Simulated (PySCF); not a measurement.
A species of formula C7H7ClO has this rotational fingerprint, computed with B3LYP/def2-SVPD in PySCF (dipole) on a GFN2-xTB geometry, gas phase:

| Item | Value |
| --- | --- |
| Rotational constants | A = 1707, B = 1019, C = 758.4 MHz |
| Dipole components | \|μa\| = 2.86 D, \|μb\| = 0.01 D, \|μc\| = 0.22 D |
| Inertial defect | -125.72 u·Å² |
| κ | -0.45 |

Problem. Which structure is it? (One computed conformer of each.)
A. `[CH:1]#[C:2]/[CH:3]=[C:4](/[Cl:5])[C@H:6]([CH3:7])[CH:8]=[O:9]` with C3–C4–C6–C7 -110°, C4–C6–C8–O9 139°
B. `[O:1]=[CH:2][C:3]#[C:4][C@H:5]1[CH2:6][C@H:7]([Cl:8])[CH2:9]1` with C4–C5–C6–C7 106°, C5–C6–C7–Cl8 129°, C6–C7–C9–C5 -10°, C4–C5–C9–C7 -106°

Solution. A. It is C#C/C=C(/Cl)[C@H](C)C=O, an asymmetric top, point group C1. The candidates at the same level (rigid rotor, commonest isotopes):

| SMILES | A (MHz) | B (MHz) | C (MHz) | μa (D) | μb (D) | μc (D) | Δ (u·Å²) | point group | rotor |
| --- | --- | --- | --- | --- | --- | --- | --- | --- | --- |
| O=CC#C[C@H]1C[C@H](Cl)C1 | 5076 | 462.5 | 453.8 | 1.46 | 2.43 | 0.05 | -78.56 | C1 | near-prolate asymmetric top |
| C#C/C=C(/Cl)[C@H](C)C=O | 1707 | 1019 | 758.4 | 2.86 | 0.01 | 0.22 | -125.72 | C1 | asymmetric top |

`O=CC#C[C@H]1C[C@H](Cl)C1` has A 197 % too high. No structure here is proved a minimum.

Timing: of two timed runs behind this (TDDFT B3LYP/def2-SVPD; inputs of 16 atoms), the shorter needed 51 s of wall time and the longer 90 s, on one thread of Arm Neoverse V1 (where recorded). Some hosts were shared with other jobs, which can slow a run.
